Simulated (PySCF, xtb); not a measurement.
Al2(mu-F)2(F)4 (Al2F6), SMILES [F][Al]([F])[F].[F][Al]([F])[F] (of the two monomers; the molecule is their bridged dimer), neutral, multiplicity 1.

GFN2-xTB run with xtb at its own geometry gives an orbital gap of 8.52 eV and a dipole moment of 0.00 D.

The structure is a stationary point at B3LYP-D3(BJ)/def2-SVP. The isomer is the one that the SMILES or the coordinates give; other isomers of the formula were not compared.

Task: What does ωB97X/def2-TZVP (PySCF) give? (An estimate is asked for; the answer gives what the named calculation found.)

Result: gap 15.27 eV (levels -14.55 and 0.72 eV), dipole 0.00 D.
